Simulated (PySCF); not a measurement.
C3H7B, SMILES C(=C)BC. Atoms are numbered in the order given.

```xyz
11

B     -0.7478     0.6285     0.0000
H     -1.8725     1.0842     0.0000
C      0.4419     1.6492     0.0000
H      1.4571     1.2246     0.0000
H      0.3441     2.3191     0.8748
H      0.3441     2.3191    -0.8748
C     -0.5902    -0.9195     0.0000
C      0.6010    -1.5477     0.0000
H     -1.4870    -1.5530     0.0000
H      0.6944    -2.6400     0.0000
H      1.5429    -0.9883     0.0000
```
Charge 0, spin multiplicity 1.

Geometry: B3LYP-D3(BJ)/def2-SVP. The structure was generated by enumeration, and PubChem lists no compound with its InChIKey, so it may never have been made. One conformer was computed; it need not be the lowest.

Two levels are set side by side: PBE/pcSseg-1 (PySCF) and PBE0/pcSseg-1 (PySCF). GIAO shifts against BF3 (¹¹B), TMS (¹H), TMS (¹³C) at the same level; non-relativistic, no solvent, atoms listed together averaged. Differences are taken from unrounded values.

```tsv
quantity	PBE0
δ(¹¹B) of B1 (ppm)	61.7
δ(¹H) of H2 (ppm)	7.20
δ(¹³C) of C3 (ppm)	11.4
δ(¹³C) of C7 (ppm)	151.5
δ(¹³C) of C8 (ppm)	155.1
δ(¹H) of H9 (ppm)	7.58
```

### Question
What does PBE give, and how far is it from PBE0? (An estimate is asked for; the answer gives what the named calculation found.)

### Answer

```json
[
 {"quantity": "δ(¹¹B) of B1 (ppm)", "PBE": "62.6", "PBE minus PBE0": "1.0"},
 {"quantity": "δ(¹H) of H2 (ppm)", "PBE": "7.29", "PBE minus PBE0": "0.08"},
 {"quantity": "δ(¹³C) of C3 (ppm)", "PBE": "12.1", "PBE minus PBE0": "0.6"},
 {"quantity": "δ(¹³C) of C7 (ppm)", "PBE": "151.9", "PBE minus PBE0": "0.5"},
 {"quantity": "δ(¹³C) of C8 (ppm)", "PBE": "152.8", "PBE minus PBE0": "-2.3"},
 {"quantity": "δ(¹H) of H9 (ppm)", "PBE": "7.67", "PBE minus PBE0": "0.09"}
]
```

Rough cost on one machine, each run with all the roots and properties that it gave: PBE0 against PBE within a factor of 2.
